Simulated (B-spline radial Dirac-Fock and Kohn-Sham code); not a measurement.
K-line shifts caused by a second vacancy in At²⁺

System: astatine as At²⁺, configuration [Xe] 4f14 5d10 6s2 6p3.

Level of theory: relaxed Dirac-Fock hole states (ΔSCF) with Breit and QED corrections and a finite nucleus; a B-spline atomic structure program. Each two-hole energy is an average over J within one jj subconfiguration, not an observable level; in light atoms, where LS coupling holds, the j-resolved values are not observed lines, and for a K spectator the Kα1 hypersatellite is nearly forbidden. Correlation and solid-state effects are left out.

Lines without a spectator: Kα2 (K-L2) 78942.4 eV, Kα1 (K-L3) 81512.3 eV, Kβ3 (K-M2) 91718.3 eV, Kβ1 (K-M3) 92303.4 eV. Shifts in eV with one spectator hole (a dash: not computed, or left out as unreliable):

```csv
spectator hole,Kα2,Kα1,Kβ3,Kβ1
K (1s),+1221.8,+1348.4,+1591.8,+1621.9
L2 (2p1/2),+165.3,+232.6,–,+417.3
L3 (2p3/2),+106.0,+123.6,+282.1,–
M2 (3p1/2),–,+38.7,+68.8,+82.3
M3 (3p3/2),+17.21,–,+52.1,+54.1
M4 (3d3/2),+5.30,+2.23,–,–
M5 (3d5/2),-0.82,+4.19,–,–
```

Run: 68 s of CPU time on 1 thread of Neoverse-V1 (shared host), peak memory 0.66 GiB.
